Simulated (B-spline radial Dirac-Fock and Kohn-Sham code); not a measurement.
**No 4s: cross section and angular parameters**

System: the free nobelium atom, configuration [Rn] 5f14 7s2; threshold 2070.2 eV (orbital energy of the model). Calculated with a radial finite-basis atomic code, using Dirac-Hartree-Slater photoionisation with a Latter tail; cross sections with all multipoles, angular parameters from the dipole term and its interference with E2.

For linearly polarised light dσ/dΩ = σ/(4π) [1 + β P₂(cos θ) + (δ + γ cos²θ) sin θ cos φ], with θ from the polarisation vector and φ the angle between the beam and the projection of the electron momentum on the plane normal to the polarisation.

```csv
hν (eV),σ (kb),β,γ
2210,16.0,1.023,1.047
3290,10.1,1.343,1.126
4190,7.30,1.456,1.025
6000,4.34,1.571,0.761
6460,3.88,1.590,0.698
7680,2.96,1.627,0.539
12000,1.38,1.695,0.115
14100,?,?,?
15000,0.932,1.721,-0.060
```

**Question.** Give the values at 14100 eV.

**Answer.** σ = 1.04 kb, β = 1.714, γ = -0.016.
